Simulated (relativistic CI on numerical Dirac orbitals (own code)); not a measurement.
## One change at a time: Db35+

Base calculation: Dirac-Coulomb-Breit CI, orbitals from a KLI potential per configuration, model QED (radiative potential, 1s self-energy scaled to tabulated hydrogen-like ionisation energies), unscaled Slater integrals.

Configuration list (outside the closed core [Kr] 4d10 4f14): 5s2 5p6 5d2, 5s2 5p6 5d 5f, 5s2 5p5 5d3, 5s2 5p6 5d 5g, 5s2 5p6 5d 6s, 5s2 5p5 5d2 5f, 5s 5p6 5d3, 5s2 5p6 5f 6s, 5s2 5p6 5d 6p, 5s2 5p5 5d2 5g, 5s 5p6 5d2 5f, 5s2 5p6 5f 5g, 5s2 5p6 6s 6p, 5s2 5p6 5d 6d, 5s2 5p5 5d2 6s, 5s 5p6 5d2 5g, 5s2 5p6 5g 6p, 5s2 5p6 5d 6f, 5s2 5p5 5d2 6p, 5s2 5p6 5d 7s, 5s2 5p6 5f2, 5s2 5p5 5f3, 5s2 5p6 5g2, 5s2 5p5 5f 5g2, 5s2 5p6 6s2, 5s2 5p5 5f 6s2, 5p6 5d4, 5p5 5d5, 5p5 5d4 5f, 5s2 5p6 5f 6p, 5s2 5p5 5f2 6p, 5s2 5p6 5g 6s, 5s2 5p5 5f 5g 6s, 5s2 5p6 6p2, 5s2 5p5 5f 6p2. Double excitations out of closed p, d and f shells are left out; levels of such configurations are missing from the list, as are those of other unlisted configurations, and high levels can miss mixing partners. These lack a partner that the ground configuration has and come out too high: 5s2 5p5 5d2 5g, 5s 5p6 5d2 5f, 5s2 5p5 5d2 6s, 5s 5p6 5d2 5g, 5s2 5p5 5d2 6p.

Variants: (1) Breit term removed; (2) one mean potential for all configurations. Shifts of the energy above 5s2 5p6 5d2 3F_2, in cm⁻¹, for the lowest level and the first level of each name with at least 55 % of one term (blank where a level changes its place among those of its configuration and J or its character, or is not in the variant):

| Level | Base | Δ(1) | Δ(2) |
| --- | --- | --- | --- |
| 5s2 5p6 5d2 3F_2 | 0 | 0 | 0 |
| 5s2 5p6 5d2 3P_0 | 54056 | -130 | -9 |
| 5s2 5p6 5d2 3F_3 | 211565 | +3327 | -22 |
| 5s2 5p6 5d2 3P_1 | 243864 | +3122 | -24 |
| 5s2 5p6 5d2 1G_4 | 245038 | +3588 | -24 |
| 5s2 5p6 5d2 3F_4 | 442707 | +6700 | -46 |
| 5s2 5p6 5d2 1S_0 | 521291 | +6284 | -57 |
| 5s2 5p5 5d3 3P°_1 | 1601623 | +9015 | -1192 |
| 5s2 5p5 5d3 3I°_7 | 1607294 | +9931 | -1194 |
| 5s2 5p6 5d 5f 3H°_4 | 1653243 | +6323 | -1214 |

At this charge energies of transitions that change n are usually good to better than 1 %, and those within a shell (Δn = 0) to a few per cent. Terms inside the open d or f shell come out 10 to 20 % too wide with unscaled integrals.

Ionisation energy from the two ground configurations alone: base 1168.15 eV; Breit term removed 1169.15 eV. The NIST ASD value (theoretical) is 1168 eV.

LS names give the leading component of a level, which can be under half, so a name can repeat, a term be missing and a line seem to break the LS rules.

Run times: 3 timed runs behind this took 8.1 to 11 s of wall time each, on one thread of Arm Neoverse V1. The hosts were shared, so the times are rough.
